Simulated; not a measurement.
A nudged elastic band was laid between two geometries of AsH7SSi2 (11 atoms, charge 0, multiplicity 1).

Method: RKS B3LYP-D4/def2-SVP.

```yaml
movable_images: 5
climbing_image: yes
spring: 5.0 eV/Å²
optimiser: quadratic models (default)
start_path: through a guess of the saddle point
force_threshold: 0.05 eV/Å
iteration_limit: 60
end_points: relaxed
```

Image 0:

```xyz
11
Properties=species:S:1:pos:R:3
Si -1.118 1.352 -0.278
Si -0.062 -0.565 0.571
S 1.111 0.104 2.269
As 1.393 -1.603 -1.026
H -1.951 0.958 -1.453
H -1.989 2.006 0.743
H -0.071 2.317 -0.723
H -1.066 -1.593 0.984
H 1.635 -1.112 2.557
H 1.893 -0.248 -1.531
H 0.292 -1.672 -2.092
```

Image 6:

```xyz
11
Properties=species:S:1:pos:R:3
Si -1.139 1.544 -0.145
Si -0.835 -0.472 1.133
S 1.022 0.259 2.115
As 0.564 -1.412 -0.833
H -1.926 1.250 -1.387
H -1.930 2.519 0.667
H 0.123 2.231 -0.578
H 1.422 -2.581 -0.389
H 1.120 -0.751 3.014
H 1.664 -0.595 -1.490
H -0.019 -2.050 -2.086
```

Q: What changes between the two ends?

A: Bonds broken: Si2–H8. Bonds formed: As4–H8.

Q: Give the energies along the band, and the barrier.

A: The forces met the threshold. The highest image is number 3 of 0 to 6, 69.7 kcal/mol above the first end and 36.7 kcal/mol above the last; the last end lies 33.0 kcal/mol above the first. Neighbouring images differ by up to 2.0 eV, so the band resolves the path poorly. A vibrational analysis at the climbing image gives one clearly imaginary mode, 1084i cm⁻¹: a first-order saddle point. The orbitals stay closed-shell, which can raise the energy where a bond breaks towards radicals; this wasn't checked here.

```csv
image,path coordinate (Å),energy (kcal/mol),Si2–H8 (Å),As4–H8 (Å)
0,0.00,0.0,1.50,3.18
1,1.05,2.3,1.49,2.99
2,2.10,23.4,1.52,2.38
3,3.15,69.7,1.95,1.70
4,4.10,40.8,2.82,1.51
5,5.05,34.3,3.28,1.52
6,6.00,33.0,3.44,1.52
```

Q: What is the geometry of the highest image?

A: 
```xyz
11
Properties=species:S:1:pos:R:3
Si -1.310 1.701 -0.102
Si -0.320 -0.374 0.553
S 0.813 0.333 2.264
As 1.221 -1.490 -1.012
H -2.064 1.497 -1.375
H -2.257 2.187 0.946
H -0.256 2.737 -0.330
H 0.430 -2.163 0.335
H 1.229 -0.881 2.700
H 2.417 -1.523 -2.037
H 0.162 -2.080 -1.921
```

The band took 17 iterations and of the order of 4 core-minutes.

Time of the run: 2.2 min on 2 threads of AMD EPYC 9R45 96-Core Processor (Zen 5) (shared host), peak memory 0.36 GiB.
